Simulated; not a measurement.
Input: A basis named .json is the Basis Set Exchange file of that set.

Input:
```yaml
crystal:
  periodic: [false, false, false]
  atoms:
    - {symbol: Sb, position_ang: [0.00996895, -0.02853913, 0.00453624]}
    - {symbol: H, position_ang: [-1.73237680, -0.67159349, -0.02717580]}
    - {symbol: H, position_ang: [-0.54625584, 1.56382242, -0.24856653]}
    - {symbol: H, position_ang: [1.77021627, 0.56326655, 0.04439416]}
basis:
  gaussian:
    orbitals: def2-QZVPPD.json
    fitting: {mean_field: def2-universal-jkfit, correlation: def2-QZVPPD-RIFIT.json}
magnetization: {spin_polarized: true, initial_magnetization: 2}
correlation: {method: mp2, electrons: outside_noble_gas}
```

Task: Which total energy does the run end on?

Result: -241.03027 Eh (RI-MP2/def2-QZVPPD). The basis has 187 functions.
